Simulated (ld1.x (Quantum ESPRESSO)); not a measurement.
Scattering properties, TM potential for actinium (Ac)

| Property | Result |
| --- | --- |
| Element | Ac |
| Generator | ld1.x (Quantum ESPRESSO) 7.5 |
| Type | norm-conserving Troullier–Martins (Kleinman–Bylander form) |
| Functional | PBE |
| Relativity | scalar-relativistic |
| Frozen core | [Rn] |
| Valence charge | 3 |
| Reference configuration | 5f0 6d1 7s0 7p0 (charge +2) |
| Partial waves | 7p (bound, empty): rc 4.20 bohr; 6d (bound): rc 3.65 bohr; 5f (bound, empty): rc 1.60 bohr; 7s (bound, empty): rc 3.20 bohr |
| Local potential | the s channel |
| Core correction | none |

The phase is arctan(r·u′/u) with u = r·R(r), unwrapped; energies in Ry, scanned from -3 to 5 Ry. A pole is an energy at which the radial function vanishes at the test radius. The pseudo phase is shifted by a multiple of π to meet the all-electron one at the reference energy, and phase errors are pseudo minus all-electron; the curves can meet again beyond the range given. Levels narrower than the energy grid can be missing from the lists of poles.

Problem. For each channel, where are the poles, and over which energies does the pseudopotential scatter like the atom?

Solution.

```
channel  radius (bohr)  reference energy (Ry)  poles, all-electron      poles, pseudo  unbroken range about the reference energy with phases within 0.05 rad  phase error 1 Ry above the reference energy (rad)
      s           4.56                  -1.02          -0.58, 2.45  -0.60, 1.04, 3.39                                                             below -0.1                                             -0.065
      p           4.56                  -0.71    -2.37, 0.18, 3.49   0.05, 2.28, 4.89                                                            -2.3 to 0.2                                             -0.055
      d           4.56                  -0.98          -0.83, 1.47        -0.83, 1.75                                                             below -0.1                                             +0.112
      f           4.56                  -0.89    -0.86, 0.81, 3.51        -0.86, 1.37                                                             below -0.5                                             +0.679
```

Phases in the s channel:

```
E (Ry)  all-electron  pseudo
 -3.00         1.408   1.407
 -2.52         1.379   1.378
 -2.04         1.326   1.324
 -1.56         1.171   1.167
 -1.08        -0.763  -0.764
 -0.60        -1.562  -1.569
 -0.12        -1.713  -1.755
  0.36        -1.932  -2.983
  0.84        -3.550  -4.631
  1.32        -4.488  -4.803
  1.80        -4.631  -5.197
  2.28        -4.695  -7.554
  2.76        -4.742  -7.767
  3.24        -4.790  -7.838
  3.72        -4.867  -7.889
  4.20        -5.116  -7.955
  4.68        -7.215  -8.156
```

Run time: the run behind this took 2 s of wall time on one thread (processor not recorded).
